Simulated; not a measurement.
Br$_{3}$Ge, charge +1, singlet, at a GFN2-xTB geometry (a state made from the parent by changing its charge).

Input for the program:
Input:
```yaml
crystal:
  periodic: [false, false, false]
  atoms:
    - {symbol: Br, position_ang: [2.15381486, -0.76656861, 0.03488864]}
    - {symbol: Ge, position_ang: [0.00000000, 0.00000000, 0.00000000]}
    - {symbol: Br, position_ang: [-1.74104207, -1.48206826, -0.00304627]}
    - {symbol: Br, position_ang: [-0.41277279, 2.24863687, -0.03184237]}
basis:
  gaussian:
    orbitals: 3-21G.json
hamiltonian:
  xc: hf
total_charge: 1
```
The basis file holds 3-21G in the JSON format of the Basis Set Exchange.

Question: What total energy does the program with HF/3-21G give?

Answer: -9745.3097 Eh

Question: Predict the number of basis functions from HF/3-21G.

Answer: 92
